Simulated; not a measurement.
Initial-state core-level shifts of neutral lawrencium when its valence configuration changes from [Rn] 5f14 7s2 7p1. Method: Dirac Kohn-Sham, PBE, spin-unpolarised, spherical densities, point nucleus; open shells fill j = l - 1/2 first; computed with a radial shooting solver on a logarithmic mesh with Libxc functionals. Shifts are changes of the shell-averaged eigenvalues in eV (positive: less bound).

valence                    3p       4s       4d       5s
5f13 7s2 7p2           -9.058   -9.029   -9.015   -8.925
5f14 7s1 7p2           -1.239   -1.242   -1.242   -1.242
5f14 6d1 7s2           +2.172   +2.174   +2.177   +2.186
5f14 7p3               -3.218   -3.223   -3.223   -3.225
5f12 7s2 7p3          -19.628  -19.531  -19.492  -19.236
5f13.5 7s2 7p1.5       -4.455   -4.445   -4.439   -4.403
5f14 6d1 7s1 7p1       +0.950   +0.949   +0.953   +0.961
5f13 6d1 7s2 7p1       -6.417   -6.391   -6.374   -6.282
5f14 6d1 7s1.5 7p0.5   +1.550   +1.551   +1.554   +1.563

Timing: 10 timed runs behind this needed 0.31 to 0.35 s of wall time each (median 0.33 s), on one thread (processor not recorded).
